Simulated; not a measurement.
C2H4O2Si (`C=C1O[SiH2]O1`). Charge 0, multiplicity 1.

```xyz
9

C     0.8611    1.0070   -1.2819
C     0.2453    0.2867   -0.3649
O    -0.4411    0.7313    0.7481
Si   -0.7485   -0.8754    1.1143
O     0.1362   -1.0883   -0.2935
H     0.8617    2.0833   -1.2044
H     1.3595    0.5145   -2.1025
H    -2.1678   -1.2816    1.0374
H    -0.1062   -1.3775    2.3475
```

Question: List the harmonic frequencies (cm⁻¹, unscaled) at PBE0-D4/def2-TZVP. (An estimate is asked.)

Answer: Computed: 153, 380, 537, 614, 637, 690, 718, 779, 783, 796, 911, 941, 967, 1011, 1233, 1397, 1782, 2266, 2272, 3210, 3312.

Question: Is this a minimum?

Answer: Yes, all 21 modes are real.

Question: Give the ideal-gas thermochemistry at 298.15 K and 1 bar (rigid rotor, harmonic oscillator; point group C2v, symmetry number 2).

Answer: Zero-point energy 151.8 kJ/mol; H(298) − E = 167.3 kJ/mol; entropy 293.6 J/(mol·K), of which translation 164.7, rotation 100.3, vibration 28.6; G(298) − E = 79.8 kJ/mol.

Question: And at 400, 500, 600, 800 and 1000 K?

Answer: 
| T (K) | H − E (kJ/mol) | S (J/mol/K) | G − E (kJ/mol) |
| --- | --- | --- | --- |
| 400 | 177.1 | 321.6 | 48.5 |
| 500 | 188.7 | 347.4 | 15.0 |
| 600 | 201.7 | 371.1 | -20.9 |
| 800 | 231.0 | 413.1 | -99.5 |
| 1000 | 263.3 | 449.1 | -185.8 |

Wall times of runs on this molecule (9 atoms): PBE0-D4/def2-TZVP relaxation, 28 s; PBE0-D4/def2-TZVP vibrational analysis, 3 min. They ran on 2 threads of Arm Neoverse V1. The hosts were shared with other jobs. The program was a development build.
